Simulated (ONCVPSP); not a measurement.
**Cutoff test, Am, ONCV**

ONCVPSP 4.0.1 input, shortened (lines: element, Z, core and valence counts, functional; n l f; lmax; l rc ep ncon nbas qcut; lloc lpopt rc5 dvloc0; l nproj debl; icmod fcfact rcfact), PBE, fully relativistic:

```
  Am 95.00   13    5        4      upf
    1    0    2.00
    2    0    2.00
    2    1    6.00
    3    0    2.00
    3    1    6.00
    3    2   10.00
    4    0    2.00
    4    1    6.00
    4    2   10.00
    4    3   14.00
    5    0    2.00
    5    1    6.00
    5    2   10.00
    5    3    6.00
    6    0    2.00
    6    1    6.00
    6    2    1.00
    7    0    2.00
    3
    0    2.15    0.00    4    8    5.10
    1    1.85    0.00    4    7    5.10
    2    4.00    0.00    4    9    3.90
    3    1.00    0.00    4    9   12.80
    4    5    0.90    0.00
    0    2    1.70
    1    2    1.30
    2    2    2.80
    3    3    2.80
    0    0.00    0.00
```

Open shells are filled in proportion to 2j + 1.

For each optimised wave give the share of its norm inside rc, the residual kinetic energy above qcut (Ha) and the cutoffs (Ha) for errors of 10, 1, 0.1 and 0.01 mHa per electron.

```
               wave  norm inside rc  residual KE  10 mHa  1 mHa  0.1 mHa  0.01 mHa
                 6s           0.947      4.8e-05     7.9   10.4     12.3      33.7
                 7s           0.064      4.1e-05     6.3    9.8     12.1      20.8
           6p j=3/2           0.589      1.3e-03     9.7   14.3     38.3      45.9
p projector 2 j=3/2           0.133      9.8e-04     9.0   13.1     24.2      51.5
           6p j=1/2           0.761      1.8e-03     8.9   19.2     41.1      50.7
p projector 2 j=1/2           0.113      1.5e-03     6.0   13.9     28.1      46.5
           6d j=5/2           0.734      1.1e-07     3.3    4.6      5.5       6.4
d projector 2 j=5/2           0.246      2.2e-04     5.1    6.0     11.0      23.0
           6d j=3/2           0.794      1.9e-07     3.5    4.8      5.7       6.6
d projector 2 j=3/2           0.253      2.7e-04     5.3    6.3     12.6      23.6
           5f j=7/2           0.353      1.7e-04    58.3   72.0    102.5     329.3
f projector 2 j=7/2           0.140      4.2e-04    60.3   76.4    120.7     378.0
f projector 3 j=7/2           0.070      1.5e-03    64.6   85.8    105.2     186.9
           5f j=5/2           0.375      2.0e-04    59.4   72.9    108.8     332.0
f projector 2 j=5/2           0.140      4.1e-04    61.0   76.5    115.7     356.2
f projector 3 j=5/2           0.070      1.4e-03    64.7   84.4    102.0     175.8
```

The occupied waves need 73 Ha and 109 Ha for 1 and 0.1 mHa. Note: ghosts flagged at negative energy: s at -493.8 eV, p3/2 at -250.3 eV, f7/2 at -2200.3 eV, p1/2 at -171.6 eV, d3/2 at -261.6 eV and 1 more; GHOST(+) flagged for d5/2 at 53.7 eV, s at 95.4 eV. A true bound ghost makes a file unfit for plane-wave use. 1 of 4 tests not solved or not reliable.

The ONCVPSP run behind this needed 12 s of wall time on one thread (processor not recorded).
